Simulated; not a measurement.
Reactions of C$_{6}$H$_{17}$ClHfN$_{2}$O (`CC[O][Hf]([Cl])([N](C)C)[N](C)C`).

Program: an electronic-structure code. Geometries: PBE0-D4/def2-TZVP. ΔE: electronic, gas phase. CBS: MP2 limit from def2 TZ/QZ plus the TZ coupled-cluster correction, frozen cores. This one scheme is used for every species. Functionals use def2-TZVPP. Triplets are unrestricted, without spin–orbit coupling. Elements past krypton have def2 core potentials. For Br, Hf outer-core shells are correlated without core-valence functions, which leaves a few kJ/mol of doubt a bond. Scalar relativity is left out up to krypton. Each species was taken in one conformer, which may not be the lowest.

```csv
reaction,ωB97X-V (kcal/mol),CCSD(T)/CBS(def2) (kcal/mol)
`CC[O][Hf]([Cl])([N](C)C)[N](C)C` + CH₃OH → `C[O][Hf]([Cl])([N](C)C)[N](C)C` + ethanol,0.7,1.1
`CC[O][Hf]([Cl])([N](C)C)[N](C)C` + H₂O → `C[N](C)[Hf]([OH])([Cl])[N](C)C` + ethanol,2.5,3.9
`CC[O][Hf]([Cl])([N](C)C)[N](C)C` + HBr → `CCBr` + `C[N](C)[Hf]([OH])([Cl])[N](C)C`,-4.8,-5.9
`CC[O][Hf]([Cl])([N](C)C)[N](C)C` + H₂ → `C[O][Hf]([Cl])([N](C)C)[N](C)C` + CH₄,-12.6,-12.2
`CC[O][Hf]([Cl])([N](C)C)[N](C)C` → `C[N](C)[Hf]([OH])([Cl])[N](C)C` + ethylene,21.7,17.8
`CC[O][Hf]([Cl])([N](C)C)[N](C)C` + `C[SiH2][NH][AlH2]` → `C[SiH2][N](C)[AlH2]` + `C[O][Hf]([Cl])([N](C)C)[N](C)C`,14.5,15.2
`CC[O][Hf]([Cl])([N](C)C)[N](C)C` + `[NH2][AlH][OH]` → `C[O][AlH][NH2]` + `C[O][Hf]([Cl])([N](C)C)[N](C)C`,17.2,19.1
`CC[O][Hf]([Cl])([N](C)C)[N](C)C` → `C[O][Hf]([Cl])([N](C)C)[N](C)C` + `[CH2]` (triplet),110.4,108.1
`CC[O][Hf]([Cl])([N](C)C)[N](C)C` + `CSS` → `CCSSC` + `C[N](C)[Hf]([OH])([Cl])[N](C)C`,-8.5,-9.9
```

Largest T1 diagnostic: 0.014, for `C[O][Hf]([Cl])([N](C)C)[N](C)C`.

Wall-clock times of runs on species here (2 to 28 atoms): PBE0-D4/def2-TZVPP single point (18 runs), 0.05 to 16 s each on 2 to 11 threads, plus one NVIDIA H100 GPU for 3 of the runs; PBE0-D4/def2-TZVP vibrational analysis (12 runs), 0.15 s to 2 min each on 2 to 4 threads. They ran on various AMD EPYC, Arm Neoverse and Intel Xeon processors (where recorded). Some hosts and some GPUs were shared with other jobs. The program was a development build.
